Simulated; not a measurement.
Reaction (redistribution): `[SiH3]OC([SiH3])S` + `O[SiH2]N[SiH2]Cl` → `[SiH3][SiH2]N[SiH2]Cl` + `OC(S)O[SiH3]`

Program: an electronic-structure code. Geometries: PBE0-D4/def2-TZVP. ΔE: electronic, gas phase. CCSD(T)/CBS adds triple-zeta CCSD(T) − MP2 to the extrapolated MP2 energy (def2 sets, frozen cores). Functionals use def2-TZVPP. Each species was taken in one conformer, which may not be the lowest.

CCSD(T)/CBS gives +156.2 kJ/mol.

Another level gave +144.6 kJ/mol. Which?
A. r2SCAN-D4/def2-TZVPP
B. PBE/def2-TZVPP
C. B2PLYP/def2-TZVPP
D. CCSD/def2-TZVPP

A. r2SCAN-D4 144.6, CCSD/def2-TZVPP 153.8, PBE 130.9, B2PLYP 158.0 kJ/mol.

Largest T1 diagnostic among the species: 0.012.

From PBE to PBE0 (25 % exact exchange), in def2-TZVPP and without D4, ΔE moves by +5.0 kJ/mol.

CCSD(T)/CBS has its own doubt, a few kJ/mol and more with outer-core shells, so smaller differences from it don't rank the levels.

Wall-clock times of runs on species here: PBE0-D4/def2-TZVP vibrational analysis (2 runs), 2.9 to 6.3 min each. They ran on 4 threads of virtual AMD Turin (where recorded). Some shared hosts; development build.
